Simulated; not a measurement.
Results of a calculation; reference values are marked as such.
Species: Es3+. Configuration: [Rn] 5f10.

Level of theory: scalar-relativistic Kohn-Sham, LDA (Slater exchange, VWN5 correlation), spin-polarised, spherical densities, finite nucleus; open shells are filled with parallel spins first (spin-orbit coupling, left out, can overturn this in heavy ions); Fermi nuclear charge, rms radius 5.85 fm (estimated from 0.836 A^(1/3) + 0.57 fm) (a radial shooting solver on a logarithmic mesh with Libxc functionals).

Energy parts (hartree):
total: -33776.7155
kinetic: 41030.4628
electron-nucleus: -86626.4425
Hartree: 12342.4014
exchange-correlation: -523.1372

Orbitals (lengths in bohr, moments of r in powers of bohr; <r^-3> diverges for s and p1/2; r(90%) holds 90 % of the orbital's charge):
orbital  occ.  eigenvalue (hartree)  r(90%)      <r>   <1/r>  <r^-3>
1s up       1             -5105.124  0.0228  0.01221   140.7       -
1s down     1             -5105.124  0.0228  0.01221   140.7       -
2s up       1             -983.4278  0.0803  0.05118   33.23       -
2s down     1             -983.4265  0.0803  0.05118   33.23       -
2p up       3             -794.8497  0.0799  0.04874   26.55   65280
2p down     3             -794.8484  0.0799  0.04874   26.55   65280
3s up       1             -254.8319   0.195   0.1323   12.16       -
3s down     1             -254.8116   0.195   0.1323   12.16       -
3p up       3             -203.3568   0.207   0.1382   10.31   16300
3p down     3             -203.3355   0.207   0.1382   10.31   16300
3d up       5             -163.5264   0.195   0.1262   9.473    1685
3d down     5             -163.5090   0.195   0.1262   9.473    1685
4s up       1             -68.38419   0.406   0.2843   5.330       -
4s down     1             -68.36925   0.406   0.2843   5.330       -
4p up       3             -51.61445   0.446   0.3095   4.591    4456
4p down     3             -51.60055   0.446   0.3095   4.591    4456
4d up       5             -36.45843   0.472   0.3199   4.143   425.9
4d down     5             -36.44309   0.472   0.3198   4.143   425.9
4f up       7             -21.02343   0.476   0.3101   3.805   98.01
4f down     7             -21.00216   0.476   0.3100   3.806   98.01
5s up       1             -16.53817   0.814   0.5777   2.466       -
5s down     1             -16.47521   0.813   0.5771   2.469       -
5p up       3             -11.16011   0.930   0.6547   2.098    1147
5p down     3             -11.08295   0.929   0.6538   2.102    1152
5d up       5              -5.99117    1.10   0.7567   1.761   91.89
5d down     5              -5.90404    1.10   0.7560   1.764   92.29
5f up       7              -1.29166    1.72    1.085   1.220   11.27
5f down     3              -1.20910    1.75    1.100   1.209   11.10
6s up       1              -3.24094    1.79    1.259   1.055       -
6s down     1              -3.16694    1.80    1.266   1.049       -
6p up       3              -1.95681    2.25    1.566  0.8256   184.7
6p down     3              -1.90390    2.28    1.581  0.8159   179.0

The highest occupied level is 5f down at -32.901 eV. Summed over all electrons, <r^2> = 48.65 bohr^2, which gives a Langevin (diamagnetic) susceptibility term of -38.5 x 10^-6 cm^3/mol.

Timing: the run behind this needed 0.36 s of wall time on one thread (processor not recorded).
